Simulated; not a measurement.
Reactions of CH7FGe2, SMILES `[CH3][GeH]([F])[GeH3]`.

Isolated molecules relaxed with PBE0-D4/def2-TZVP; ΔE leaves out vibrations. CCSD(T)/CBS is the MP2 limit (def2-TZVPP, def2-QZVPP) plus CCSD(T) − MP2 in def2-TZVPP, frozen cores. This one scheme is used for every species. DFT in def2-TZVPP. B3LYP here is the variant with VWN-RPA as its local correlation; programs differ in this. Elements past krypton have def2 core potentials. For Ge, Te outer-core shells are correlated without core-valence functions, which leaves a few kJ/mol of doubt a bond. Scalar relativity is left out up to krypton. Each species was taken in one conformer, which may not be the lowest.

| reaction | r2SCAN-D4 (kJ/mol) | HF/CBS(def2) (kJ/mol) | B3LYP-D4 (kJ/mol) | CCSD(T)/CBS(def2) (kJ/mol) |
| --- | --- | --- | --- | --- |
| `[CH3][GeH]([F])[GeH3]` + `OCB(F)S` → `FB(S)[CH2][GeH3]` + `[CH3][GeH]([OH])[F]` | -125 | -133 | -119 | -133 |
| `[CH3][GeH]([F])[GeH3]` + `O[SiH](O)O` → `O[SiH](O)[O][GeH3]` + `[CH3][GeH2][F]` | -4 | -35 | -7 | -8 |
| `[CH3][GeH]([F])[GeH3]` + H₂O → `[CH3][GeH]([OH])[F]` + GeH₄ | -24 | -44 | -21 | -20 |
| `[CH3][GeH]([F])[GeH3]` + `O[SiH2]N[SiH3]` → `CN([SiH3])[SiH2]O` + `[F][GeH2][GeH3]` | 84 | 82 | 79 | 86 |
| `[CH3][GeH]([F])[GeH3]` + `BN` → `B[NH][GeH3]` + `[CH3][GeH2][F]` | 36 | 14 | 36 | 29 |
| `[CH3][GeH]([F])[GeH3]` + `[GeH3][TeH]` → `[GeH3][Te][GeH3]` + `[CH3][GeH2][F]` | -39 | -49 | -38 | -43 |
| `[CH3][GeH]([F])[GeH3]` + `CCO` → `CC[O][GeH3]` + `[CH3][GeH2][F]` | 8 | -15 | 7 | 5 |
| `[CH3][GeH]([F])[GeH3]` + H₂ → `[F][GeH2][GeH3]` + CH₄ | -28 | -52 | -31 | -25 |

Largest T1 diagnostic: 0.013, for `B[NH][GeH3]`.

Wall-clock times of runs on species here (2 to 14 atoms): PBE0-D4/def2-TZVPP single point (20 runs), 0.05 to 10 s each on 2 to 4 threads, plus one NVIDIA H100 GPU for one of the runs; PBE0-D4/def2-TZVP vibrational analysis (15 runs), 0.15 s to 3.1 min each on 2 to 4 threads. They ran on various AMD EPYC and Arm Neoverse processors (where recorded). Some hosts and some GPUs were shared, so the times are rough. The program was a development build.
